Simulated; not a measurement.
Valence configurations of the radium ion Ra+ (all share [Rn]). Method: Dirac Kohn-Sham, PBE, spin-unpolarised, spherical densities, point nucleus; open shells are shared between the two j in proportion to 2j + 1; computed with a radial shooting solver on a logarithmic mesh with Libxc functionals. Energies are relative to 7s1; eigenvalues in eV.

valence	E (eV)	e(5f5/2)	e(5f7/2)	e(6d3/2)	e(6d5/2)	e(7p1/2)
7s1	0.000	-	-	-	-	-
6d0.5 7s0.5	0.809	-	-	-5.996	-5.674	-
6d1	1.643	-	-	-5.709	-5.399	-
7p1	2.997	-	-	-	-	-5.815
5f1	5.478	-2.385	-2.272	-	-	-

NIST lists [Rn] 7s1 as the ground configuration; this level of theory agrees among the configurations tried. The energies are those of spherical spin-averaged densities, not of single terms.

Time and hardware: 5 timed runs behind this took 0.21 to 0.39 s of wall time each (median 0.24 s), on one thread (processor not recorded).
